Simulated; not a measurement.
One change: `CN(C)[Si]N` becomes `C[N](C)[SbH2]`.

PBE0-D4/def2-TZVP geometries, multiplicity 1. Each molecule was computed in one conformer, which needn't be the lowest.

Elements past krypton have def2 core potentials.

```csv
property,`CN(C)[Si]N`
HOMO–LUMO gap (PBE/def2-TZVPP) / eV,4.06
size of the dipole moment (PBE/def2-TZVPP) / D,2.15
"ideal-gas entropy at 298 K and 1 bar (rigid rotor, harmonic PBE0-D4/def2-TZVP) / J/(mol·K)",346
HOMO energy (PBE0/def2-TZVPP) / eV,-6.25
size of the dipole moment (B3LYP/def2-TZVPP) / D,2.02
zero-point energy (PBE0-D4/def2-TZVP) / kJ/mol,286.1
```

(1) Give the same properties after the change, and the shifts. (Best estimate.)

Answers

(1) The program gave:
```
                                                                                  property  `C[N](C)[SbH2]`  shift
                                                       HOMO–LUMO gap (PBE/def2-TZVPP) / eV             3.25  -0.81
                                            size of the dipole moment (PBE/def2-TZVPP) / D             0.75  -1.40
ideal-gas entropy at 298 K and 1 bar (rigid rotor, harmonic PBE0-D4/def2-TZVP) / J/(mol·K)              343     -3
                                                        HOMO energy (PBE0/def2-TZVPP) / eV            -5.91   0.34
                                          size of the dipole moment (B3LYP/def2-TZVPP) / D             0.85  -1.17
                                            zero-point energy (PBE0-D4/def2-TZVP) / kJ/mol            249.4  -36.7
```

With PBE0 the HOMO rises by 0.34 eV and the LUMO falls by 0.36 eV, so the gap narrows by about 0.70 eV. PBE moves the HOMO by 0.45 eV and ωB97M-V by 0.31 eV. The zero-point energy changes by -36.7 kJ/mol with -3 modes. Dipoles are sizes alone; their direction can turn.

B3LYP here is the variant with VWN-RPA as its local correlation; programs differ in this.

Spin–orbit coupling is left out; it splits and shifts lone-pair levels of the heavy atoms by tenths of an eV.

Positive LUMOs are unbound, so they and the gaps depend on the basis.

Wall times of runs on species here (12 to 13 atoms): PBE0-D4/def2-TZVPP single point (2 runs), 3.2 to 4 s each; B97M-V/def2-TZVPP single point (2 runs), 10 to 13 s each; wB97M-V/def2-TZVPP single point (2 runs), 12 to 16 s each; PBE0-D4/def2-TZVP relaxation (2 runs), 22 to 41 s each; PBE0-D4/def2-TZVP vibrational analysis (2 runs), 2.8 to 3.4 min each. They ran on 4 threads of Arm Neoverse V1 or Arm Neoverse V2. The hosts were shared, so the times are rough. The program was a development build.
